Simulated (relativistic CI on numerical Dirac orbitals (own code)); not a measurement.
Sensitivity of the levels of Ds²⁰⁺ to α and to the nuclear radius

Calculated at this level of theory: Dirac-Coulomb-Breit CI, separate exchange-only KLI orbitals for each configuration, derivatives by finite differences, unscaled Slater integrals, QED left out (own radial code, finite nucleus).

Configuration list (outside the closed core [Xe] 4f14 5d10 6p6): 5f4 6s2, 5f6, 5f5 6s, 5f3 6s2 7s, 5f2 6s2 7s2. Levels of other configurations are missing.

With x = (α/α₀)² − 1 an excitation energy changes as ω = ω₀ + qx; K = 2q/ω₀ is the relative enhancement. Terms are leading LS components, so labels can repeat. The field-shift factor is F = δν/δ⟨r²⟩ for the transition from the lowest level.

Lowest level 5f4 6s2 5I_4.

| Level | ω₀ (cm⁻¹) | q (cm⁻¹) | F (GHz/fm²) |
| --- | --- | --- | --- |
| 5f4 6s2 3F_2 | 22440.6 | -4597 | 1.58 |
| 5f4 6s2 5I_5 | 41007.0 | 45250 | 24.7 |
| 5f4 6s2 5I_4 | 55372.3 | 39070 | 24.7 |
| 5f4 6s2 5F_1 | 58330.3 | 42150 | 26.5 |
| 5f4 6s2 5I_6 | 59007.8 | 49400 | 29.7 |
| 5f4 6s2 3K_7 | 64584.6 | 44750 | 28.9 |
| 5f4 6s2 3G_3 | 65105.3 | 41960 | 27.2 |
| 5f4 6s2 3P_0 | 65431.6 | -714.4 | 0.728 |
| 5f4 6s2 5G_2 | 66333.6 | 41580 | 27.4 |
| 5f4 6s2 3M_8 | 68158.4 | 42160 | 28.5 |
| 5f4 6s2 5G_3 | 68871.3 | 42150 | 27.4 |
| 5f4 6s2 3P_2 | 73153.4 | 45210 | 29.3 |
| 5f4 6s2 3G_5 | 81778.9 | 45530 | 31.3 |

At this charge energies of transitions that change n are usually good to better than 1 %, and those within a shell (Δn = 0) to a few per cent. Terms inside the open d or f shell come out 10 to 20 % too wide with unscaled integrals.

Problem. Which transition from the lowest level has the largest |K|?

Solution. 5f4 6s2 5I_5 at 41007.0 cm⁻¹, K = 2.21.
